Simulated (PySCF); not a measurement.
BaCl₂, charge +1, doublet, at a GFN2-xTB geometry (such geometries of metal compounds can be far from the true shape) (a state made from the parent by changing its charge; the spin is typed, not shown lowest) (core potentials on Ba). Base run: PySCF with SVWN5/def2-SVP.

Here is a job for PySCF.
```python
from pyscf import gto, scf, dft

mol = gto.M(
    atom='''
Ba    0.44228430    0.52411127    0.57675849
Cl    0.23375230   -0.64466575   -1.88645350
Cl   -1.69068882   -1.08181843   -0.01345681
''',
    basis='def2-svp',
    ecp={'Ba': 'def2-svp'},
    charge=1,
    spin=1,
    verbose=4,
)

mf = dft.UKS(mol)
mf.xc = 'lda,vwn'
mf.kernel()
mf.analyze()
```

Each row names what was changed in the base input (with any setting that the change needs).

| change | ΔE vs base (eV) | <S^2> | SCF cycles | outcome |
|---|---|---|---|---|
| base | 0.00 | 0.751 | 10 | converged |
| charge = 1; multiplicity = 6; reference = restricted open-shell | - | - | 50 | not converged |
| charge = 1; multiplicity = 6 | - | - | 50 | not converged |
| charge = 0; multiplicity = 1 | -7.20 | 0.000 | 10 | converged |
| charge = 1; multiplicity = 4; reference = restricted open-shell | 5.62 | 3.750 | 21 | converged |
| reference = restricted open-shell | 0.01 | 0.750 | 10 | converged |
| charge = 1; multiplicity = 4 | 5.61 | 3.752 | 11 | converged |
| charge = 3; multiplicity = 2; reference = restricted open-shell | 37.36 | 0.750 | 21 | converged |
| charge = 3; multiplicity = 2 | - | - | 26 | not converged |
| charge = 2; multiplicity = 1 | 14.89 | 0.000 | 12 | converged |
| charge = 2; multiplicity = 3 | 15.00 | 2.002 | 9 | converged |

Open shells are given as the SCF converged; they aren't shown to be the lowest states, and a large step between rows can be another state.

All states are at the same geometry, so the differences are vertical. Another spin state of an ion may lie lower. Anions depend strongly on diffuse functions, and one that lies above the neutral species isn't bound at this level. A row whose <S^2> is well above S(S+1) is a mixture of spin states.
